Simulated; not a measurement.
Task: Valence configurations of Fr I (all share [Rn]). Calculated with a radial shooting solver on a logarithmic mesh with Libxc functionals: Dirac Kohn-Sham, PBE, spin-unpolarised, spherical densities, finite nucleus; open shells are shared between the two j in proportion to 2j + 1; Fermi nuclear charge, rms radius 5.6951 fm. Order these by energy: 6d1; 6d0.5 7p0.5; 6d0.5 7s0.5; 7p1; 5f1; 7s1.

Result: From the lowest, in eV above it: 7s1 0.000; 6d0.5 7s0.5 0.964; 7p1 1.584; 6d0.5 7p0.5 1.741; 6d1 1.921; 5f1 3.115. NIST lists [Rn] 7s1 as the ground configuration; this level of theory agrees among the configurations tried. The energies are those of spherical spin-averaged densities, not of single terms.

Run times: 6 timed runs behind this needed 0.24 to 0.3 s of wall time each (median 0.26 s), on one thread (processor not recorded).
